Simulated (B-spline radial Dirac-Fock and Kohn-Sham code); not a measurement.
# Auger decay of the M2 hole in Md²⁺

System: Md²⁺ in the configuration [Rn] 5f13, inside a Watson sphere of charge -2 and radius 3 Å (a model of the Madelung potential; inside it an electron's potential energy is raised by 9.6 eV).

Input file task.json (cfg lists n, l and occupation; rrms is the nuclear radius in fm):

```json
{"items": [{
  "Z": 101,
  "q": 2,
  "cfg": [[1, 0, 2], [2, 0, 2], [2, 1, 6], [3, 0, 2], [3, 1, 6], [3, 2, 10], [4, 0, 2], [4, 1, 6], [4, 2, 10], [4, 3, 14], [5, 0, 2], [5, 1, 6], [5, 2, 10], [5, 3, 13], [6, 0, 2], [6, 1, 6]],
  "A": 258,
  "rrms": 5.8921,
  "watson": [-2, 3.0],
  "do": ["binding", "quiet", "decay"],
  "holes": ["K", "L1", "L2", "L3", "M1", "M2", "M3", "M4", "M5", "N1", "N2", "N3", "N4", "N5", "N6", "N7"]
}]}
```

Command: `python xray_run.py task.json out`

These are calculated numbers from a B-spline atomic structure program; the model is a relativistic independent-particle model: LDA orbitals of the hole state, radiative multipoles to third order, Auger rates from the Coulomb interaction with a continuum orbital, Dirac-Fock energies. Kinetic energies are configuration averages from the vacuum level; the two-hole energies are estimated from single-hole states.

```csv
transition,kinetic energy (eV),width (meV),share (%)
M2-M4N1,22.84,811,4.9
M2-M4N2,226.2,860,5.2
M2-M3N4,277.4,203,1.2
M2-M3N5,349.7,338,2.0
M2-M5N2,498.4,967,5.8
M2-M4N3,630.1,415,2.5
M2-M3N6,–,460,2.8
M2-M3N7,–,349,2.1
M2-M4N4,949.0,274,1.6
M2-M4N5,1018.7,555,3.3
M2-M4N6,–,2670,16.0
M2-M4N7,–,4250,25.5
M2-M4O1,1605.1,217,1.3
M2-M4O2,1691.5,183,1.1
M2-M5N6,–,169,1.0
M2-M4O5,1939.8,121,0.7
M2-M5O2,1964.1,152,0.9
M2-M4O6,2083.8,225,1.3
M2-M4O7,2086.1,366,2.2
M2-N2N3,3705.0,163,1.0
M2-N2N4,4028.3,169,1.0
M2-N2N5,4092.8,258,1.5
M2-N2N7,–,171,1.0
M2-N6N7,–,178,1.1
```

A dash stands for an energy that rests on an unreliable hole state.

Coster-Kronig rates are the weakest part of this model and often come out 1.5 to 2.5 times too large. The listed channels hold 87 % of the non-radiative rate. Summed by principal shells, of 16.7 eV in all: MMN 76.2 %, MMO 11.1 %, MNN 8.5 %, MNO 2.8 %, MMP 0.8 %, MNP 0.3 %.
